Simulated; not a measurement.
Results of a calculation; reference values are marked as such.
Kinetic energies: the exact non-interacting value of the Kohn-Sham orbitals and orbital-free approximations, as 100 (|E| - |E exact|)/|E exact|, negative where the magnitude is too small. Species: Hs+ [Rn] 5f14 6d5 7s2; Ne3+ [He] 2s2 2p3; Ra+ [Rn] 7s1; Lr3+ [Rn] 5f14. Level of theory: non-relativistic Kohn-Sham, LDA (Slater exchange, Perdew-Wang correlation), spin-polarised, spherical densities, point nucleus (a radial shooting solver on a logarithmic mesh with Libxc functionals). Every spin shell is full or empty, so the densities are truly spherical. Functionals are evaluated on that one density, not self-consistently.

| functional | Hs+ | Ne3+ | Ra+ | Lr3+ |
|---|---|---|---|---|
| exact (hartree) | 37538.0 | 123.207 | 23081.7 | 33541.9 |
| Thomas-Fermi | -4.18 | -8.64 | -4.46 | -4.24 |
| TF + vW | +27.79 | +66.78 | +29.80 | +28.24 |
| TF + vW/5 | +2.22 | +6.44 | +2.39 | +2.25 |
| LC94 | +0.04 | +0.10 | +0.04 | +0.04 |
| revAPBEK | +0.17 | +0.74 | +0.19 | +0.17 |
| Perdew 92 | -0.62 | -0.24 | -0.65 | -0.63 |
| Thakkar | -0.85 | +0.09 | -0.79 | -0.84 |
| Pearson | -0.75 | -2.78 | -0.80 | -0.76 |
| LKT | +14.21 | +41.19 | +15.35 | +14.47 |
| PG1 | +11.05 | +34.64 | +11.95 | +11.25 |
| DePristo-Kress | -0.20 | -0.52 | -0.19 | -0.20 |

Run times: 4 timed runs behind this needed 0.09 to 0.38 s of wall time each, on one thread (processor not recorded).
